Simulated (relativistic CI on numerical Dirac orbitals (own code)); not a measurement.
Sensitivity of the levels of Fl80+ to α and to the nuclear radius

Method of calculation: Dirac-Coulomb-Breit CI, separate exchange-only KLI orbitals for each configuration, derivatives by finite differences, unscaled Slater integrals, QED left out (own radial code, finite nucleus).

CI space (outside the closed core [Ar] 3d10): 4s2 4p4, 4s2 4p3 4d, 4s 4p5, 4s2 4p2 4d2, 4s2 4p3 4f, 4p6, 4s 4p4 4d, 4s2 4p2 4f2. Levels of other configurations are missing.

With x = (α/α₀)² − 1 an excitation energy changes as ω = ω₀ + qx; K = 2q/ω₀ is the relative enhancement. Terms are leading LS components, so labels can repeat. The field-shift factor is F = δν/δ⟨r²⟩ for the transition from the lowest level.

Lowest level 4s2 4p4 3P_2.

| Level | ω₀ (cm⁻¹) | q (cm⁻¹) | K | F (GHz/fm²) |
| --- | --- | --- | --- | --- |
| 4s2 4p4 1S_0 | 134298 | 6267 | 0.0933 | 42.8 |
| 4s2 4p3 4d 3D°_2 | 2510504 | 231900 | 0.185 | 714 |
| 4s2 4p3 4d 3P°_0 | 2559415 | 236700 | 0.185 | 725 |
| 4s2 4p3 4d 3F°_3 | 2575309 | 233800 | 0.182 | 731 |
| 4s2 4p3 4d 3D°_1 | 2575540 | 240200 | 0.187 | 670 |
| 4s2 4p3 4d 3F°_4 | 4006221 | 1.792e+06 | 0.895 | 1240 |
| 4s2 4p3 4d 3D°_2 | 4092008 | 1.816e+06 | 0.887 | 1120 |
| 4s2 4p3 4d 3D°_3 | 4243532 | 1.818e+06 | 0.857 | 1210 |
| 4s2 4p3 4d 3D°_1 | 4305697 | 1.822e+06 | 0.846 | 1210 |
| 4s2 4p2 4d2 3F_2 | 5042964 | 500500 | 0.199 | 1240 |
| 4s2 4p2 4d2 3P_0 | 5187142 | 512400 | 0.198 | 1250 |
| 4s2 4p2 4d2 3F_3 | 6588474 | 2.042e+06 | 0.62 | 1730 |
| 4s2 4p2 4d2 1G_4 | 6606492 | 1.985e+06 | 0.601 | 1780 |
| 4s2 4p2 4d2 3P_2 | 6655657 | 2.055e+06 | 0.617 | 1730 |
| 4s2 4p2 4d2 3P_1 | 6705595 | 2.088e+06 | 0.623 | 1710 |
| 4s2 4p3 4f 3F_3 | 6808997 | 1.864e+06 | 0.548 | 1700 |
| 4s2 4p3 4f 3F_2 | 6851337 | 1.874e+06 | 0.547 | 1660 |
| 4s2 4p3 4f 3D_1 | 6875338 | 1.834e+06 | 0.533 | 1730 |
| 4s2 4p3 4f 3G_4 | 6954809 | 1.914e+06 | 0.55 | 1790 |
| 4s2 4p3 4f 3G_5 | 7314932 | 2.266e+06 | 0.62 | 2020 |
| 4s2 4p3 4f 3F_3 | 7320420 | 2.279e+06 | 0.623 | 1950 |
| 4s2 4p3 4f 3F_4 | 7335282 | 2.293e+06 | 0.625 | 2010 |
| 4s2 4p3 4f 1D_2 | 7438275 | 2.296e+06 | 0.617 | 1980 |

At this charge energies of transitions that change n are usually good to better than 1 %, and those within a shell (Δn = 0) to a few per cent.
